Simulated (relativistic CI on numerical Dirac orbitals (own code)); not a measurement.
# Electric-dipole lines of Hs³⁹⁺

Computed by Dirac-Coulomb-Breit CI, orbitals from a KLI potential per configuration, a model potential for QED, unscaled Slater integrals (own radial code, finite nucleus).

Configurations in the expansion (outside the closed core [Kr] 4d10 4f14): 5s2 5p6 5d, 5s2 5p6 5f, 5s2 5p5 5d2, 5s2 5p6 5g, 5s2 5p5 5d 5f, 5s2 5p6 6s, 5s 5p6 5d2, 5s2 5p6 6p, 5s2 5p5 5d 5g, 5s 5p6 5d 5f, 5s2 5p6 6d, 5s2 5p5 5d 6s, 5p6 5d3, 5p5 5d4, 5p5 5d3 5f. Double excitations out of closed p, d and f shells are left out; levels of such configurations are missing from the list, as are those of other unlisted configurations, and high levels can miss mixing partners. These lack a partner that the ground configuration has and come out too high: 5s2 5p5 5d 5g, 5s2 5p5 5d 6s.

```
λ vac (nm)                      Lower                        Upper   A (s⁻¹)        gf  Branching (%)
    2.6864      5s2 5p6 5d 2D_5/2 [2]  5s2 5p5 5d 6s 2D°_5/2 [144]  3.10e+12  2.01e+00          100.0
    2.7031      5s2 5p6 5d 2D_3/2 [1]  5s2 5p5 5d 6s 2D°_3/2 [135]  4.07e+12  1.78e+00           98.8
    2.7047      5s2 5p6 5d 2D_3/2 [1]  5s2 5p5 5d 6s 2F°_5/2 [134]  3.43e+12  2.26e+00          100.0
    2.7211      5s2 5p6 5d 2D_5/2 [2]  5s2 5p5 5d 6s 2F°_7/2 [141]  3.12e+12  2.77e+00          100.0
    3.3374      5s2 5p6 5d 2D_3/2 [1]     5s2 5p5 5d2 2D°_3/2 [39]  1.01e+13  6.73e+00           99.8
    3.3577      5s2 5p6 5d 2D_5/2 [2]     5s2 5p5 5d2 2P°_3/2 [75]  6.46e+12  4.37e+00           99.9
    3.3664      5s2 5p6 5d 2D_5/2 [2]     5s2 5p5 5d2 2F°_7/2 [74]  6.71e+12  9.12e+00          100.0
    3.3684      5s2 5p6 5d 2D_3/2 [1]     5s2 5p5 5d2 2P°_1/2 [37]  5.83e+12  1.98e+00          100.0
    3.3813      5s2 5p6 5d 2D_5/2 [2]     5s2 5p5 5d2 2D°_5/2 [72]  6.91e+12  7.11e+00          100.0
    3.5071      5s2 5p6 5d 2D_3/2 [1]     5s2 5p5 5d2 4G°_5/2 [36]  1.96e+12  2.16e+00           99.9
    3.8958    5s2 5p5 5d2 4D°_3/2 [3]      5s 5p6 5d2 4F_3/2 [136]  2.58e+12  2.35e+00           38.0
    3.9013    5s2 5p5 5d2 4F°_5/2 [5]      5s 5p6 5d2 4F_5/2 [137]  1.76e+12  2.41e+00           30.2
    3.9081  5s2 5p5 5d2 2H°_11/2 [13]      5s 5p6 5d2 2G_9/2 [148]  2.71e+12  6.19e+00           49.8
    3.9153    5s2 5p5 5d2 2G°_7/2 [6]      5s 5p6 5d2 4F_5/2 [137]  3.22e+12  4.44e+00           55.1
    3.9178   5s2 5p5 5d2 4F°_7/2 [10]      5s 5p6 5d2 4F_5/2 [146]  2.37e+12  3.28e+00           39.0
    3.9293    5s2 5p5 5d2 4G°_9/2 [9]      5s 5p6 5d2 4F_7/2 [145]  2.83e+12  5.25e+00           48.9
    3.9345  5s2 5p5 5d2 4G°_11/2 [23]      5s 5p6 5d2 4F_9/2 [156]  2.69e+12  6.24e+00           52.2
    5.2126    5s2 5p5 5d2 4F°_5/2 [5]    5s2 5p5 5d 5f 2G_7/2 [59]  1.65e+12  5.36e+00           71.9
    5.2166      5s2 5p6 5d 2D_3/2 [1]      5s2 5p6 5f 2F°_5/2 [30]  3.10e+12  7.59e+00           92.4
    5.2234    5s2 5p5 5d2 2G°_7/2 [6]    5s2 5p5 5d 5f 2H_9/2 [60]  1.57e+12  6.43e+00           81.7
    5.2561    5s2 5p5 5d2 4D°_3/2 [3]    5s2 5p5 5d 5f 4F_5/2 [50]  1.58e+12  3.94e+00           78.5
    5.2734    5s2 5p5 5d2 2G°_7/2 [6]    5s2 5p5 5d 5f 4G_9/2 [56]  8.87e+11  3.70e+00           61.8
    5.2948   5s2 5p5 5d2 2G°_7/2 [14]    5s2 5p5 5d 5f 2G_9/2 [95]  9.91e+11  4.17e+00           61.8
    5.3008   5s2 5p5 5d2 2G°_9/2 [19]  5s2 5p5 5d 5f 2H_11/2 [106]  2.03e+12  1.03e+01           84.5
    5.3010  5s2 5p5 5d2 2H°_11/2 [13]   5s2 5p5 5d 5f 4H_13/2 [93]  2.22e+12  1.31e+01           93.0
    5.3114    5s2 5p5 5d2 2P°_3/2 [7]    5s2 5p5 5d 5f 2F_5/2 [65]  1.23e+12  3.11e+00           64.9
    5.3143    5s2 5p5 5d2 4D°_1/2 [4]    5s2 5p5 5d 5f 4F_3/2 [49]  1.67e+12  2.84e+00           88.2
    5.3263    5s2 5p5 5d2 4G°_9/2 [9]   5s2 5p5 5d 5f 2H_11/2 [83]  1.13e+12  5.76e+00           82.5
    5.3308    5s2 5p5 5d2 2P°_3/2 [7]    5s2 5p5 5d 5f 4D_3/2 [64]  1.46e+12  2.49e+00           87.6
    5.3420   5s2 5p5 5d2 4F°_7/2 [10]    5s2 5p5 5d 5f 4G_9/2 [82]  9.18e+11  3.93e+00           55.2
    5.4152    5s2 5p5 5d2 2G°_7/2 [6]    5s2 5p5 5d 5f 2F_7/2 [46]  6.73e+11  2.37e+00           65.1
    5.7003   5s2 5p5 5d2 4F°_9/2 [26]  5s2 5p5 5d 5f 2H_11/2 [118]  2.05e+12  1.20e+01           72.8
    5.7179  5s2 5p5 5d2 4G°_11/2 [23]  5s2 5p5 5d 5f 2I_13/2 [113]  2.23e+12  1.53e+01           83.6
    5.7934      5s2 5p6 5d 2D_5/2 [2]      5s2 5p6 5f 2F°_7/2 [33]  2.10e+12  8.46e+00          100.0
    5.8526    5s2 5p6 5f 2F°_5/2 [30]   5s2 5p5 5d 5f 2F_7/2 [125]  2.68e+12  1.10e+01           69.7
    5.8589      5s2 5p6 5d 2D_5/2 [2]     5s2 5p5 5d2 2D°_5/2 [32]  2.29e+12  7.08e+00           86.5
    5.8890      5s2 5p6 5d 2D_3/2 [1]     5s2 5p5 5d2 2P°_1/2 [22]  2.05e+12  2.13e+00          100.0
    5.9116   5s2 5p5 5d2 2F°_7/2 [28]   5s2 5p5 5d 5f 2G_9/2 [117]  1.30e+12  6.83e+00           74.7
    5.9496   5s2 5p5 5d2 2D°_5/2 [32]   5s2 5p5 5d 5f 2G_7/2 [128]  1.90e+12  8.05e+00           50.0
    5.9526      5s2 5p6 5d 2D_5/2 [2]     5s2 5p5 5d2 2P°_3/2 [31]  1.81e+12  3.84e+00           99.7
    5.9946    5s2 5p5 5d2 4D°_5/2 [8]    5s2 5p5 5d 5f 4D_7/2 [53]  7.75e+11  3.34e+00           79.0
    5.9971    5s2 5p5 5d2 4G°_9/2 [9]   5s2 5p5 5d 5f 2H_11/2 [57]  7.10e+11  4.59e+00           80.8
    5.9993    5s2 5p6 5f 2F°_7/2 [33]   5s2 5p5 5d 5f 2G_9/2 [129]  3.63e+12  1.96e+01           97.6
    6.0340      5s2 5p6 5d 2D_3/2 [1]     5s2 5p5 5d2 2D°_3/2 [21]  1.72e+12  3.77e+00           99.8
    6.1714      5s2 5p6 5d 2D_3/2 [1]     5s2 5p5 5d2 2F°_5/2 [20]  7.03e+11  2.41e+00           99.3
```

Terms are leading LS components. Brackets give the number of a level in order of energy, since labels repeat. The list gives strong lines, with weight on those to low levels, without lines whose two gauges differ by over a factor of 2.5, among the lowest 200 of 1745 levels, so that lines to higher ones, which can be the strongest, are missing. Levels whose partners in the same complex of configurations lie outside the list can be far off, and so can their lines. Rates are taken at the computed energies, electric ones in the length gauge.

At this charge energies of transitions that change n are usually good to better than 1 %, and those within a shell (Δn = 0) to a few per cent.

LS names give the leading component of a level, which can be under half, so a name can repeat, a term be missing and a line seem to break the LS rules.

Time and hardware: the run behind this took 2.1 s on one thread of Arm Neoverse V1. The host was shared, so the time is rough.
